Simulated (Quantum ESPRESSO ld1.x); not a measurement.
The numbers below are computed, except where a source is named.
All-electron atom: Fr3+ in [Hg] 6p4 (the NIST ground configuration). Level of theory: scalar-relativistic Kohn-Sham, PW91, spin-unpolarised, spherical densities, point nucleus (ld1.x of Quantum ESPRESSO 7.5).

Normalised radial functions P(r) = r R(r), r in bohr:

r               6p
0.0005769   0.0006
0.0007756   0.0010
0.001043    0.0017
0.001402    0.0027
0.001885    0.0044
0.002534    0.0070
0.003407    0.0112
0.004581    0.0177
0.006159    0.0277
0.00828     0.0425
0.01113     0.0630
0.01509     0.0899
0.02028     0.1184
0.02727     0.1399
0.03667     0.1370
0.0493      0.0887
0.06628    -0.0141
0.08911    -0.1394
0.1198     -0.1978
0.1611     -0.0940
0.2166      0.1414
0.2912      0.2821
0.3914      0.1063
0.5263     -0.2705
0.7076     -0.4240
0.9513     -0.0971
1.279       0.4676
1.72        0.8085
2.312       0.7226
3.108       0.3925
4.179       0.1290
5.619       0.0214

6p: eigenvalue -36.904 eV, 4 radial nodes at r = 0.0641, 0.183, 0.427, 1.00 bohr, <r> = 2.07 bohr, 90 % of the charge inside 2.97 bohr.

Time and hardware: the calculation behind this took 2 s on one thread (processor not recorded).
